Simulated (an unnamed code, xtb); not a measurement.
Final energies of C2H9FSi2 (drawn as C[C@H](F)[SiH2][SiH3]), multiplicity 1 in kcal/mol relative to the start "positions of C2 and Si4 exchanged", each level at its own relaxed geometry (xtb for GFN2-xTB, else the unnamed code in def2-TZVP; the unnamed code runs restricted). A few starts can't show that the lowest structure is among them.

The structure taken as zero, at PBE-D3(BJ)/def2-TZVP:

```xyz
14

C      1.4918     1.2537    -0.4049
C     -0.3545    -1.1897     0.1165
F      2.2734    -0.9674     1.1742
Si     0.9690    -0.0653     0.8068
Si    -1.9482    -0.3127    -0.3754
H      0.6538     1.9339    -0.6198
H      2.3193     1.8520     0.0017
H      1.8213     0.8113    -1.3564
H      0.4972     0.5406     2.0901
H      0.0423    -1.7177    -0.7664
H     -0.5954    -1.9546     0.8728
H     -2.4622     0.5155     0.7605
H     -3.0077    -1.2956    -0.7612
H     -1.7001     0.5959    -1.5384
```
Charge 0, spin multiplicity 1.

Some of these ends are very flat (a mode under 20 cm⁻¹), so their symmetry is not resolved and earns no star.

```csv
start,ends at PBE-D3(BJ) as,GFN2-xTB,PBE-D3(BJ)
positions of C2 and Si4 exchanged,C[Si@H](F)C[SiH3] (C1),0.0,0.0
"every atom displaced at random, sigma 0.30 A",same bonds (C1),44.4,62.6
H11 moved onto C1,"complex of CH5FSi2 + CH4 (closest contact H···H 2.8 Å), C.F/C=[SiH]/[SiH3] (C1)",86.0,99.0
```

H11 moved onto C1 at PBE-D3(BJ): Distances between the pieces and their soft modes are only loosely converged.
